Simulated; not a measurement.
Reactions of C₂H₅ClO₂Si (`OC=C(Cl)[SiH2]O`).

Gas-phase electronic energies from the program, PBE0-D4/def2-TZVP geometries. CCSD(T)/CBS is the MP2 limit (def2-TZVPP, def2-QZVPP) plus CCSD(T) − MP2 in def2-TZVPP, frozen cores. This one scheme is used for every species, atoms too. Double bonds are as drawn, so ΔE can hold a change between cis and trans. Open shells (•) are unrestricted, without spin–orbit coupling. Spin–orbit coupling would lower the free atoms: a little for C, Cl, O, Si. For Ge, Se outer-core shells are correlated without core-valence functions, so the limit isn't a true one: a few kJ/mol of doubt a bond, and 10 to 20 or more in all where bonds break to atoms. Scalar relativity is left out up to krypton. One conformer a species, not always the lowest.

(1) Order these by ΔE at CCSD(T)/CBS, lowest first. (Estimate.)
A. `O/C=C(\Cl)[SiH2]O` → `O=CC[SiH](O)Cl`
B. `O/C=C(\Cl)[SiH2]O` → `O=COC[SiH2]Cl`
C. `O/C=C(\Cl)[SiH2]O` → `O[SiH2]/C(O)=C\Cl`
D. `O/C=C(\Cl)[SiH2]O` + `[SiH3][SeH]` → `O[SiH2][Se][SiH3]` + `O/C=C\Cl`
E. `O/C=C(\Cl)[SiH2]O` → 2 C• + Cl• + 5 H• + 2 O• + Si•
F. `O/C=C(\Cl)[SiH2]O` + `N[BH][GeH3]` → `O[SiH2][BH][GeH3]` + `N/C(Cl)=C\O`
G. `O/C=C(\Cl)[SiH2]O` + H₂S → `O[SiH2]S` + `O/C=C\Cl`
H. `O/C=C(\Cl)[SiH2]O` + `CNC1=CB1` → `O[SiH2]NC1=CB1` + `C/C(Cl)=C\O`

Largest T1 diagnostic: 0.014, for `O=COC[SiH2]Cl`.

## Answers

(1) A (-186.3 kJ/mol), H (-69.3 kJ/mol), D (-54.4 kJ/mol), G (-46.3 kJ/mol), B (-17.7 kJ/mol), C (+30.9 kJ/mol), F (+242.7 kJ/mol), E (+4198.7 kJ/mol).

Wall-clock times of runs on species here (3 to 12 atoms): PBE0-D4/def2-TZVPP single point (15 runs), 0.25 to 5.5 s each; MP2/def2-QZVPP single point (14 runs), 7.5 to 47 s each; PBE0-D4/def2-TZVP relaxation (14 runs), 0.6 s to 3.8 min each; PBE0-D4/def2-TZVP vibrational analysis (10 runs), 2.9 s to 4.7 min each. They ran on 2 to 4 threads of various AMD EPYC, Arm Neoverse and Intel Xeon processors (where recorded). Some hosts were shared, and the program was a development build.
